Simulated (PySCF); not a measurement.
Intended: H3FGeSi, singlet, geometry from GFN2-xTB, WB97X/def2-SVP in PySCF.

PySCF was given this input:
```python
from pyscf import gto, scf, dft

mol = gto.Mole()
mol.atom = '''
    Ge    0.16633937    0.36113885    0.67655962
    F     0.60379487    1.51425813   -0.67652406
    Si   -0.60101485   -1.40366849   -0.85498219
    H     0.50283748   -2.11403159   -1.52344522
    H    -1.50138447   -0.96097249   -1.92895826
    H    -1.34425858   -2.45840354   -0.13903691
'''
mol.basis = 'def2-svp'
mol.verbose = 4
mol.build()

mf = dft.RKS(mol)
mf.xc = 'wb97x'
mf.omega = 0.5669
mf.kernel()
```

What the program printed (banner, timings and long lists left out):

```
PySCF version 2.14.0

[INPUT] verbose = 4
[INPUT] num. atoms = 6
[INPUT] num. electrons = 58
[INPUT] charge = 0
[INPUT] spin (= nelec alpha-beta = 2S) = 0
[INPUT] symmetry False subgroup None
[INPUT] Mole.unit = angstrom
[INPUT] Symbol           X                Y                Z      unit          X                Y                Z       unit  Magmom
[INPUT]  1 Ge     0.166339370000   0.361138850000   0.676559620000 AA    0.314335853033   0.682453519440   1.278512388740 Bohr   0.0
[INPUT]  2 F      0.603794870000   1.514258130000  -0.676524060000 AA    1.141006939717   2.861533147596  -1.278445190079 Bohr   0.0
[INPUT]  3 Si    -0.601014850000  -1.403668490000  -0.854982190000 AA   -1.135753463297  -2.652549015782  -1.615682180481 Bohr   0.0
[INPUT]  4 H      0.502837480000  -2.114031590000  -1.523445220000 AA    0.950225122366  -3.994940723779  -2.878894231578 Bohr   0.0
[INPUT]  5 H     -1.501384470000  -0.960972490000  -1.928958260000 AA   -2.837205455975  -1.815974819341  -3.645202817118 Bohr   0.0
[INPUT]  6 H     -1.344258580000  -2.458403540000  -0.139036910000 AA   -2.540280556797  -4.645709394261  -0.262741681106 Bohr   0.0

nuclear repulsion = 235.455255502184
number of shells = 35
number of NR pGTOs = 155
number of NR cGTOs = 79
basis = def2-svp
ecp = {}

******** <class 'pyscf.dft.rks.RKS'> ********
method = RKS
initial guess = minao
damping factor = 0
level_shift factor = 0
DIIS = <class 'pyscf.scf.diis.CDIIS'>
diis_start_cycle = 1
diis_space = 8
diis_damp = 0
SCF conv_tol = 1e-09
SCF conv_tol_grad = None
SCF max_cycles = 50
direct_scf = True
direct_scf_tol = 1e-13
XC library pyscf.dft.libxc version 7.1.2
    S. Lehtola, C. Steigemann, M. J. T. Oliveira, and M. A. L. Marques,  SoftwareX 7, 1–5 (2018)
XC functionals = wb97x
    J.-D. Chai and M. Head-Gordon,  J. Chem. Phys. 128, 084106 (2008)
radial grids:
    Treutler-Ahlrichs [JCP 102, 346 (1995); DOI:10.1063/1.469408] (M4) radial grids

becke partition: Becke, JCP 88, 2547 (1988); DOI:10.1063/1.454033
pruning grids: <function nwchem_prune>
grids dens level: 3
symmetrized grids: False
atomic radii adjust function: <function treutler_atomic_radii_adjust>
small_rho_cutoff = 0
Set gradient conv threshold to 3.16228e-05
Initial guess from minao.
tot grids = 83512
init E= -2466.72727758651
  HOMO = -0.226223090479291  LUMO = -0.0927230531490806  gap/eV = 3.63272
cycle= 1 E= -2467.64987008253  delta_E= -0.923  |g|= 0.702  |ddm|= 2.16
  HOMO = -0.336394694476894  LUMO = -0.0717577998587933  gap/eV = 7.20114
cycle= 2 E= -2467.65035025371  delta_E= -0.00048  |g|= 0.813  |ddm|= 1.09
  HOMO = -0.359545423475139  LUMO = -0.0507440563881896  gap/eV = 8.40291
cycle= 3 E= -2467.7528568395  delta_E= -0.103  |g|= 0.0446  |ddm|= 0.484
  HOMO = -0.350751031402313  LUMO = -0.0345155538791708  gap/eV = 8.60521
cycle= 4 E= -2467.75387146036  delta_E= -0.00101  |g|= 0.0267  |ddm|= 0.0998
  HOMO = -0.351804523247889  LUMO = -0.0343727904926516  gap/eV = 8.63776
cycle= 5 E= -2467.75404994016  delta_E= -0.000178  |g|= 0.00627  |ddm|= 0.0332
  HOMO = -0.352797901155104  LUMO = -0.0352140324509702  gap/eV = 8.64190
cycle= 6 E= -2467.75408149609  delta_E= -3.16e-05  |g|= 0.00149  |ddm|= 0.021
  HOMO = -0.352801830083003  LUMO = -0.0352407454004497  gap/eV = 8.64128
cycle= 7 E= -2467.75408446427  delta_E= -2.97e-06  |g|= 0.000355  |ddm|= 0.00755
  HOMO = -0.35278835960563  LUMO = -0.0352013551251416  gap/eV = 8.64198
cycle= 8 E= -2467.75408463919  delta_E= -1.75e-07  |g|= 9.76e-05  |ddm|= 0.00175
  HOMO = -0.352775804220226  LUMO = -0.0351992201322329  gap/eV = 8.64170
cycle= 9 E= -2467.75408465257  delta_E= -1.34e-08  |g|= 2.9e-05  |ddm|= 0.000386
  HOMO = -0.35277766524187  LUMO = -0.0352005621652052  gap/eV = 8.64171
cycle= 10 E= -2467.75408465395  delta_E= -1.39e-09  |g|= 9.01e-06  |ddm|= 0.000128
  HOMO = -0.352777971383759  LUMO = -0.0352015322529469  gap/eV = 8.64170
cycle= 11 E= -2467.75408465404  delta_E= -9.14e-11  |g|= 2.15e-06  |ddm|= 3.97e-05
  HOMO = -0.352778120667542  LUMO = -0.0352015007969864  gap/eV = 8.64170
Extra cycle  E= -2467.75408465407  delta_E= -2.73e-11  |g|= 1.25e-06  |ddm|= 6.08e-06
converged SCF energy = -2467.75408465407
```

### Question
What went wrong, and how is it mended?

### Answer
Omega was given in inverse ångström, but PySCF reads inverse bohr. The run ends without an error, but with the wrong result: -2467.75408 Eh against -2467.71928 Eh for the correct input (-21.84 kcal/mol). Mend: drop the line or give bohr^-1.
```diff
 mf.xc = 'wb97x'
-mf.omega = 0.5669
 mf.kernel()
```
